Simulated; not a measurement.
Coupled-cluster diagnostics for the cluster Hg₃S₂⁺ (the lowest doublet isomer of a short search).

Geometry of the doublet (PBE-D4/def2-SVP):

```tsv
atom	x (Å)	y (Å)	z (Å)
Hg1	1.829	-2.452	-0.189
Hg2	-0.141	-1.502	1.989
Hg3	-2.059	3.115	-0.635
S4	-0.447	0.698	0.091
S5	0.817	0.141	-1.256
```

In the def2 sets Hg takes a core potential; there is no spin–orbit coupling. Correlated methods freeze 10 core orbitals; core or outer-core shells of Hg are correlated, in sets that lack core-valence functions. The structure comes from a short search, and lower isomers may exist.

(1) Estimate the CCSD(T) correlation energy, the shares of MP2 and (T), T1 and the reference's ⟨S²⟩ for: charge 1, doublet, own geometry in def2-SVP; and the rough time on 4 threads of Arm Neoverse V2 on a shared host.

Answers

(1) 
```csv
state,basis,correlation (eV),MP2 share (%),(T) share (%),T1,⟨S²⟩ (pure),wall time,remarks
"charge 1, doublet, own geometry",def2-SVP,-36.263,100.3,3.1,0.046,1.58 (0.75),5.3 min,"large T1, spin-contaminated"
```
Customary marks for T1 are 0.02 (closed shells), 0.045 (open shells) and about 0.05 (3d metals). T1 exceeds 0.02 in 1 of 1 rows and 0.045 in 1; the higher it lies, the less the single-reference result can be trusted.
